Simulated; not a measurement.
# Nudged elastic band run: ClH₅Sn

Input:

```yaml
crystal:
  periodic: [false, false, false]
  atoms:
    - { symbol: Sn, position_ang: [0.466129, 0.0, -0.117879] }
    - { symbol: Cl, position_ang: [0.609642, 0.0, 2.229473] }
    - { symbol: H, position_ang: [2.075936, 0.0, -0.675931] }
    - { symbol: H, position_ang: [-0.378688, 1.420005, -0.532556] }
    - { symbol: H, position_ang: [-0.378688, -1.420005, -0.532556] }
    - { symbol: H, position_ang: [-3.234001, 0.0, 1.205148] }
    - { symbol: H, position_ang: [-2.716131, 0.0, 1.742102] }
basis:
  gaussian: { orbitals: def2-mTZVP }
hamiltonian:
  xc: pbe0
neb:
  order_check: false
  images: 9
  f_tol: 0.05
  max_iterations: 60
  final_atoms:
    - { symbol: Sn, position_ang: [-0.05620629, -2.1e-07, -0.64738382] }
    - { symbol: Cl, position_ang: [-1.84454401, 1.61e-06, 3.83395375] }
    - { symbol: H, position_ang: [1.64048445, -1.27e-06, -0.47416207] }
    - { symbol: H, position_ang: [-0.57678274, 1.40253617, -1.4662976] }
    - { symbol: H, position_ang: [-0.57678428, -1.40253483, -1.46629877] }
    - { symbol: H, position_ang: [-0.75774228, -8.7e-07, 0.92116897] }
    - { symbol: H, position_ang: [-1.38422584, -6.0e-07, 2.61682054] }
  initial_path:
    images:
      - { positions_ang: [[0.466129, 0.0, -0.117879], [0.609642, 0.0, 2.229473], [2.075936, 0.0, -0.675931], [-0.378688, 1.420005, -0.532556], [-0.378688, -1.420005, -0.532556], [-3.234001, 0.0, 1.205148], [-2.716131, 0.0, 1.742102]] }
      - { positions_ang: [[0.37399425, 0.0, -0.09312017], [0.4824115, 0.0, 2.33672441], [1.99131993, 0.0, -0.65163332], [-0.46440626, 1.419964, -0.54263225], [-0.46440626, -1.419964, -0.54263225], [-2.9747539, 0.0, 1.08946856], [-2.49996025, 0.0, 1.72162602]] }
      - { positions_ang: [[0.28185949, 0.0, -0.06836134], [0.35518099, 0.0, 2.44397581], [1.90670387, 0.0, -0.62733563], [-0.55012453, 1.419923, -0.55270851], [-0.55012453, -1.419923, -0.55270851], [-2.7155068, 0.0, 0.97378912], [-2.28378949, 0.0, 1.70115004]] }
      - { positions_ang: [[0.18972474, 0.0, -0.04360251], [0.22795049, 0.0, 2.55122722], [1.8220878, 0.0, -0.60303795], [-0.63584279, 1.419882, -0.56278476], [-0.63584279, -1.419882, -0.56278476], [-2.4562597, 0.0, 0.85810969], [-2.06761874, 0.0, 1.68067407]] }
      - { positions_ang: [[0.09758998, 0.0, -0.01884368], [0.10071998, 0.0, 2.65847863], [1.73747173, 0.0, -0.57874026], [-0.72156105, 1.419841, -0.57286101], [-0.72156105, -1.419841, -0.57286101], [-2.1970126, 0.0, 0.74243025], [-1.85144799, 0.0, 1.66019809]] }
      - { positions_ang: [[0.00545523, 0.0, 0.00591515], [-0.02651052, 0.0, 2.76573004], [1.65285567, 0.0, -0.55444258], [-0.80727932, 1.4198, -0.58293727], [-0.80727932, -1.4198, -0.58293727], [-1.9377655, 0.0, 0.62675081], [-1.63527723, 0.0, 1.63972211]] }
      - { positions_ang: [[-0.00687708, -4.0e-08, -0.12474464], [-0.39011722, 3.2e-07, 2.97937478], [1.65038142, -2.5e-07, -0.53838648], [-0.76118, 1.41634723, -0.75960933], [-0.76118031, -1.41634697, -0.75960957], [-1.70176085, -1.7e-07, 0.68563444], [-1.58506696, -1.2e-07, 1.8351418]] }
      - { positions_ang: [[-0.01920938, -8.0e-08, -0.25540444], [-0.75372392, 6.4e-07, 3.19301952], [1.64790718, -5.1e-07, -0.52233038], [-0.71508069, 1.41289447, -0.9362814], [-0.7150813, -1.41289393, -0.93628187], [-1.46575621, -3.5e-07, 0.74451808], [-1.53485668, -2.4e-07, 2.03056148]] }
      - { positions_ang: [[-0.03154169, -1.2e-07, -0.38606423], [-1.11733062, 9.6e-07, 3.40666427], [1.64543294, -7.6e-07, -0.50627428], [-0.66898137, 1.4094417, -1.11295347], [-0.6689823, -1.4094409, -1.11295417], [-1.22975157, -5.2e-07, 0.80340171], [-1.4846464, -3.6e-07, 2.22598117]] }
      - { positions_ang: [[-0.04387399, -1.6e-07, -0.51672402], [-1.48093732, 1.29e-06, 3.62030901], [1.64295869, -1.02e-06, -0.49021818], [-0.62288206, 1.40598894, -1.28962554], [-0.62288329, -1.40598786, -1.28962647], [-0.99374692, -7.0e-07, 0.86228534], [-1.43443612, -4.8e-07, 2.42140086]] }
      - { positions_ang: [[-0.05620629, -2.1e-07, -0.64738382], [-1.84454401, 1.61e-06, 3.83395375], [1.64048445, -1.27e-06, -0.47416207], [-0.57678274, 1.40253617, -1.4662976], [-0.57678428, -1.40253483, -1.46629877], [-0.75774228, -8.7e-07, 0.92116897], [-1.38422584, -6.0e-07, 2.61682054]] }
```

Launched with:

```bash
$ dft run input.yaml --threads 1 --pin off --max-ram 2048MiB --backend cpu --events-out ev --progress --plain --runs-dir out
```

Output, in part (warnings, iteration lines, the closing report on the highest movable image, with atoms numbered from 0):

```
NEB end point (image 0): max|allowed force component| = 2.245e-2 eV/Å (the criterion of neb.relax_end_points is 1.000e-2)
NEB end point (image 10): max|allowed force component| = 1.227e-3 eV/Å (the criterion of neb.relax_end_points is 1.000e-2)
NEB iter   1: max|band force component| = 4.361e0 eV/Å  barrier→ = 3.0507 eV  barrier← = 2.3145 eV  Δτ_max = 0.2000 Å  (277 SCF iters)
NEB iter   2: max|band force component| = 2.319e0 eV/Å  barrier→ = 2.4467 eV  barrier← = 1.7104 eV  Δτ_max = 0.2000 Å  (245 SCF iters)
NEB iter   3: max|band force component| = 8.872e-1 eV/Å  barrier→ = 2.1413 eV  barrier← = 1.4050 eV  Δτ_max = 0.2000 Å  (248 SCF iters)
NEB iter   4: max|band force component| = 1.519e0 eV/Å  barrier→ = 2.1400 eV  barrier← = 1.4037 eV  Δτ_max = 0.1012 Å  (250 SCF iters)
NEB iter   5: max|band force component| = 7.443e-1 eV/Å  barrier→ = 2.1282 eV  barrier← = 1.3919 eV  Δτ_max = 0.2000 Å  (235 SCF iters)
NEB iter   6: max|band force component| = 2.858e0 eV/Å  barrier→ = 1.8408 eV  barrier← = 1.1045 eV  Δτ_max = 0.0999 Å  (242 SCF iters)
NEB iter   7: max|band force component| = 7.268e-1 eV/Å  barrier→ = 1.8064 eV  barrier← = 1.0702 eV  Δτ_max = 0.1467 Å  (234 SCF iters)
NEB iter   8: max|band force component| = 6.533e-1 eV/Å  barrier→ = 1.7915 eV  barrier← = 1.0552 eV  Δτ_max = 0.0721 Å  (227 SCF iters)
NEB iter   9: max|band force component| = 9.144e-1 eV/Å  barrier→ = 1.7869 eV  barrier← = 1.0506 eV  CI = image 4  Δτ_max = 0.2000 Å  (212 SCF iters)
NEB iter  10: max|band force component| = 5.003e-1 eV/Å  barrier→ = 2.0850 eV  barrier← = 1.3487 eV  CI = image 4  Δτ_max = 0.0640 Å  (237 SCF iters)
NEB iter  11: max|band force component| = 4.501e-1 eV/Å  barrier→ = 2.0624 eV  barrier← = 1.3261 eV  CI = image 4  Δτ_max = 0.0321 Å  (220 SCF iters)
NEB iter  12: max|band force component| = 1.068e-1 eV/Å  barrier→ = 2.0598 eV  barrier← = 1.3236 eV  CI = image 4  Δτ_max = 0.0638 Å  (216 SCF iters)
NEB iter  13: max|band force component| = 7.563e-2 eV/Å  barrier→ = 2.0590 eV  barrier← = 1.3227 eV  CI = image 4  Δτ_max = 0.0131 Å  (200 SCF iters)
NEB iter  14: max|band force component| = 2.539e-1 eV/Å  barrier→ = 2.0587 eV  barrier← = 1.3224 eV  CI = image 4  Δτ_max = 0.0065 Å  (194 SCF iters)
NEB iter  15: max|band force component| = 5.956e-2 eV/Å  barrier→ = 2.0587 eV  barrier← = 1.3224 eV  CI = image 4  Δτ_max = 0.0036 Å  (180 SCF iters)
NEB iter  16: max|band force component| = 8.642e-3 eV/Å  barrier→ = 2.0587 eV  barrier← = 1.3224 eV  CI = image 4  Δτ_max = 0.0000 Å  (393 SCF iters)
Total energy: -18429.27753359 eV, -677.2634575463 hartree
Atom 0 at    -0.238777     0.000000    -0.201100 Å, force    -0.001094    -0.000000     0.000155 eV/Å
Atom 1 at    -0.012978     0.000000     2.695287 Å, force    -0.000237     0.000000    -0.001375 eV/Å
Atom 2 at     1.444909     0.000000     0.031799 Å, force     0.000691     0.000000    -0.000179 eV/Å
Atom 3 at    -0.778373     1.444602    -0.931497 Å, force     0.000314    -0.000654     0.000447 eV/Å
Atom 4 at    -0.778374    -1.444602    -0.931497 Å, force     0.000314     0.000654     0.000447 eV/Å
Atom 5 at    -1.854634    -0.000001     0.928133 Å, force     0.000037    -0.000000    -0.001275 eV/Å
Atom 6 at    -1.337574    -0.000000     1.726676 Å, force    -0.000024    -0.000000     0.001779 eV/Å
Dipole moment:    -0.120727     0.000000    -0.846399 e Å
```

The forces met the threshold. A vibrational analysis at the climbing image gives 2 clearly imaginary modes (1080i, 145i cm⁻¹): a point of higher order. A lower path may pass nearby, or the ends, which weren't checked, may share the extra mode. The orbitals stay closed-shell, which can raise the energy where a bond breaks towards radicals; this wasn't checked here.

Final band (atoms are numbered from 1 in the order of the input):

| image | path coordinate (Å) | energy (kJ/mol) | Sn1–Cl2 (Å) | H6–H7 (Å) | Sn1–H6 (Å) |
| --- | --- | --- | --- | --- | --- |
| 0 | 0.00 | 0.0 | 2.35 | 0.75 | 3.93 |
| 1 | 0.67 | 2.0 | 2.35 | 0.75 | 3.33 |
| 2 | 1.35 | 21.2 | 2.38 | 0.75 | 2.79 |
| 3 | 2.02 | 96.4 | 2.52 | 0.77 | 2.32 |
| 4 | 2.70 | 198.6 | 2.91 | 0.95 | 1.97 |
| 5 | 3.28 | 128.7 | 3.26 | 1.35 | 1.78 |
| 6 | 3.86 | 83.6 | 3.72 | 1.60 | 1.73 |
| 7 | 4.45 | 73.1 | 4.22 | 1.86 | 1.72 |
| 8 | 5.03 | 71.8 | 4.54 | 1.87 | 1.72 |
| 9 | 5.61 | 71.3 | 4.74 | 1.82 | 1.72 |
| 10 | 6.19 | 71.0 | 4.82 | 1.81 | 1.72 |

Run time: 7.1 min on 1 thread of Arm Neoverse V1, with other jobs on the host, peak memory 0.15 GiB.
